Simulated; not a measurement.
Ionisation ladder of dubnium, from Db6+ to Db8+. Each ion is in the ground configuration listed by NIST, and IE = E(next ion) - E(this ion). Calculated with a radial shooting solver on a logarithmic mesh with Libxc functionals: scalar-relativistic Kohn-Sham, LDA (Slater exchange, Perdew-Wang correlation), spin-unpolarised, spherical densities, point nucleus.

[
 {"species": "Db6+", "configuration": "[Rn] 5f13", "E (hartree)": "-39492.7877", "IE, Delta-SCF (eV)": "108.34", "-e(HOMO) (eV)": "97.588", "HOMO": "5f", "<r> HOMO (bohr)": "0.867", "IE, NIST (eV)": "99", "kind": "theory", "error (eV)": "+9.4"},
 {"species": "Db7+", "configuration": "[Rn] 5f12", "E (hartree)": "-39488.8063", "IE, Delta-SCF (eV)": "130.40", "-e(HOMO) (eV)": "119.17", "HOMO": "5f", "<r> HOMO (bohr)": "0.848", "IE, NIST (eV)": "126", "kind": "theory", "error (eV)": "+4.4"},
 {"species": "Db8+", "configuration": "[Rn] 5f11", "E (hartree)": "-39484.0144", "IE, Delta-SCF (eV)": "153.36", "-e(HOMO) (eV)": "141.71", "HOMO": "5f", "<r> HOMO (bohr)": "0.831", "IE, NIST (eV)": "145", "kind": "theory", "error (eV)": "+8.3"}
]

Reference values: NIST Atomic Spectra Database (exp. = measured, semi-emp. = semi-empirical, theory = theoretical value adopted there). The ionisation energy per charge of the ion left behind rises most, in proportion, at Db7+ ([Rn] 5f12), from 15.477 to 16.299 eV. Spin polarisation and multiplet splitting are left out, so open shells lie too high by an amount that depends on their filling. Spin-orbit splitting is averaged out at the scalar-relativistic level.

Beside tabulated values, note that spin-unpolarised runs miss the spin-polarisation part of the exchange energy of open shells, and scalar-relativistic runs lack spin-orbit coupling.

Timing: 4 timed runs behind this took 0.18 to 2.8 s of wall time each, on one thread (processor not recorded).
